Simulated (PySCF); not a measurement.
**Do core-level shifts follow atomic charges?**

Cu(IH)(vinyl), C₅H₇CuN₂ (singlet state).
Bonds: Cu1–C2, Cu1–C11, C2–N3, C2–N6, N3–C4, C4–C5, C5–N6, C11–C12. Hydrogens: H7 on N3; H8 on C4; H9 on C5; H10 on N6; H13 on C11; H14, H15 on C12.

Binding energies: delta-SCF UKS SCAN, pcX-2 on the ionised atom (unc-x2c-TZVPall on a metal), pcseg-1 elsewhere, spin-free X2C (PySCF). Charges: PBE0/pcSseg-1 (pcSseg-2 on Cu) ground-state density, for the ionised atom.

```tsv
atom	environment	C 1s (eV)	Mulliken (e)	IAO (e)	Hirshfeld (e)	ESP (e)
C11	carbon bonded to C, Cu and H	287.86	-0.461	-0.598	-0.265	-0.537
C12	carbon bonded to C and 2 H	288.34	-0.214	-0.336	-0.160	-0.269
C2	carbon bonded to Cu and 2 N	291.88	+0.286	-0.187	-0.046	-0.194
C4	carbon bonded to C, N and H	292.00	+0.074	-0.114	-0.018	-0.216
```

Give the correlation coefficient and slope of binding energy on charge for each scheme.

Hirshfeld: r = 0.95, slope 18.7 eV per e; Mulliken: r = 0.93, slope 6.3 eV per e; IAO: r = 0.90, slope 9.4 eV per e; ESP: r = 0.78, slope 10.9 eV per e. On 4 points no scheme stands out.

The point-charge model writes a binding energy as kq + V + constant, with V the potential of the other atoms' charges at the site. What does it give with the Hirshfeld charges?

V = Σ 14.40 eV Å × q/r over all other atoms: -0.05 eV at C11, -1.37 eV at C12, +1.00 eV at C2, +1.44 eV at C4. Fitting binding energy − V to q gives k = 11.3 eV per e and leaves an rms residual of 0.32 eV, against 0.59 eV for the fit on q alone. The model has no term for differences in relaxation between sites.

The unrestricted hole states depart most from a pure doublet (⟨S²⟩ = 0.75; over 0.85 named) for C 1s of C11 (0.87), C 1s of C2 (0.98) and C 1s of C4/C5 (0.94), which makes these values less certain. Geometry: PBE0-D3(BJ)/def2-SVP; no solvent, vibrations or thermal averaging. Metal 2p energies of this one-determinant scheme are less reliable than its 1s energies.

Run times: of two timed runs behind this (inputs of 15 atoms), the shorter took 2 min of wall time and the longer 3.9 min, on one thread of Intel Xeon at 2.5 GHz. Of these: PBE0/pcSseg-1 Cu:pcSseg-2 NMR shielding, 2 min. The hosts were shared with other jobs, which can slow a run.
